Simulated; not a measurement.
Reactions of AlBH$_{7}$NSi (`[BH2][Al]([NH2])[SiH3]`).

Program: an electronic-structure code. Geometries: PBE0-D4/def2-TZVP. ΔE: electronic, gas phase. CCSD(T)/CBS is the MP2 limit (def2-TZVPP, def2-QZVPP) plus CCSD(T) − MP2 in def2-TZVPP, frozen cores. One conformer a species, not always the lowest.

Question: Order these by ΔE at CCSD(T)/CBS, lowest first. (Estimate.)
A. `[BH2][Al]([NH2])[SiH3]` + `N[Si](N)(N)O` → `N[Si](N)(O)[SiH3]` + `[BH2][Al]([NH2])[NH2]`
B. `[BH2][Al]([NH2])[SiH3]` + `CC[SiH]` → `[BH2][AlH][SiH3]` + `CC[Si]N`
C. `[BH2][Al]([NH2])[SiH3]` + `CO[SiH](O)F` → `[CH3][Al]([NH2])[SiH3]` + `BO[SiH](O)F`
D. `[BH2][Al]([NH2])[SiH3]` + `FC1C[SiH2]1` → `[NH2][Al]([F])[SiH3]` + `BC1C[SiH2]1`
E. `[BH2][Al]([NH2])[SiH3]` + `C[SiH2][SiH2]S` → `BS[SiH2][SiH2]C` + `[NH2][AlH][SiH3]`
F. `[BH2][Al]([NH2])[SiH3]` + `CO[Si](C)(N)F` → `B[Si](C)(N)F` + `C[O][Al]([NH2])[SiH3]`
G. `[BH2][Al]([NH2])[SiH3]` + `C[SiH2]CCl` → `[BH2][Al]([CH3])[NH2]` + `[SiH3][SiH2]CCl`
H. `[BH2][Al]([NH2])[SiH3]` + `[CH3][AlH][OH]` → `B[O][AlH][CH3]` + `[NH2][AlH][SiH3]`

Answer: D (-395.1 kJ/mol), C (-264.0 kJ/mol), H (-173.0 kJ/mol), E (-126.7 kJ/mol), B (-27.3 kJ/mol), F (-17.4 kJ/mol), A (+1.6 kJ/mol), G (+12.2 kJ/mol).

Largest T1 diagnostic: 0.014, for `BS[SiH2][SiH2]C`.

Wall times of runs on species here: PBE0-D4/def2-TZVP vibrational analysis (18 runs), 47 s to 4.2 min each. They ran on 2 to 4 threads of various AMD EPYC, Arm Neoverse and Intel Xeon processors (where recorded). Some shared hosts; development build.
